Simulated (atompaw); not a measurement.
**osmium PAW (atompaw): all-electron and pseudo phase curves**

atompaw 4.2.0.5 input, output lines left out:

```
Os 76
GGA-PBE scalarrelativistic loggrid 2001 logderivrange -9 5 351
6 6 5 4 0 0
6 1 0
5 2 6
0 0 0
c
c
c
c
v
v
c
c
c
v
v
c
c
v
c
2
2.15 1.60 1.70 1.60
n
n
y
3.8
n
bloechl besselshape
3 0 troulliermartins
```

The phase is arctan(r·u′/u) with u = r·R(r), unwrapped; energies in Ry, scanned from -9 to 5 Ry. A pole is an energy at which the radial function vanishes at the test radius. The pseudo phase is shifted by a multiple of π to meet the all-electron one at the reference energy, and phase errors are pseudo minus all-electron; the curves can meet again beyond the range given. Levels narrower than the energy grid can be missing from the lists of poles.

For each channel, where are the poles, and over which energies does the pseudopotential scatter like the atom?

| channel | radius (bohr) | reference energy (Ry) | poles, all-electron | poles, pseudo | unbroken range about the reference energy with phases within 0.05 rad | phase error 1 Ry above the reference energy (rad) |
| --- | --- | --- | --- | --- | --- | --- |
| s | 2.15 | -0.45 | -6.64, 4.69 | -6.64, 0.09 | below -0.2 | -2.841 |
| p | 2.15 | -0.09 | -3.45 | -3.45, 4.52 | below 1.4 | -0.008 |
| d | 2.15 | -0.46 | 0.70 | 0.70 | the whole range | -0.000 |

Phases in the p channel:

```tsv
E (Ry)	all-electron	pseudo
-9.00	1.400	1.399
-8.76	1.397	1.396
-8.52	1.393	1.392
-8.28	1.390	1.389
-8.04	1.386	1.385
-7.80	1.382	1.381
-7.56	1.378	1.376
-7.32	1.373	1.372
-7.08	1.368	1.366
-6.84	1.362	1.360
-6.60	1.355	1.354
-6.36	1.348	1.346
-6.12	1.339	1.338
-5.88	1.329	1.328
-5.64	1.317	1.315
-5.40	1.302	1.300
-5.16	1.282	1.280
-4.92	1.254	1.252
-4.68	1.210	1.208
-4.44	1.129	1.126
-4.20	0.915	0.911
-3.96	-0.173	-0.178
-3.72	-1.331	-1.331
-3.48	-1.558	-1.558
-3.24	-1.644	-1.645
-3.00	-1.692	-1.693
-2.76	-1.725	-1.726
-2.52	-1.750	-1.751
-2.28	-1.772	-1.773
-2.04	-1.792	-1.793
-1.80	-1.811	-1.812
-1.56	-1.831	-1.832
-1.32	-1.851	-1.852
-1.08	-1.874	-1.874
-0.84	-1.898	-1.899
-0.60	-1.926	-1.926
-0.36	-1.958	-1.959
-0.12	-1.997	-1.997
0.12	-2.043	-2.043
0.36	-2.101	-2.102
0.60	-2.175	-2.177
0.84	-2.271	-2.278
1.08	-2.402	-2.417
1.32	-2.581	-2.615
1.56	-2.823	-2.890
1.80	-3.126	-3.238
2.04	-3.448	-3.594
2.28	-3.732	-3.886
2.52	-3.950	-4.099
2.76	-4.110	-4.250
3.00	-4.227	-4.361
3.24	-4.315	-4.444
3.48	-4.382	-4.511
3.72	-4.434	-4.566
3.96	-4.477	-4.613
4.20	-4.512	-4.657
4.44	-4.541	-4.699
4.68	-4.566	-4.742
4.92	-4.588	-4.788
```

Cost: the atompaw run behind this took 12 s of wall time on one thread (processor not recorded).
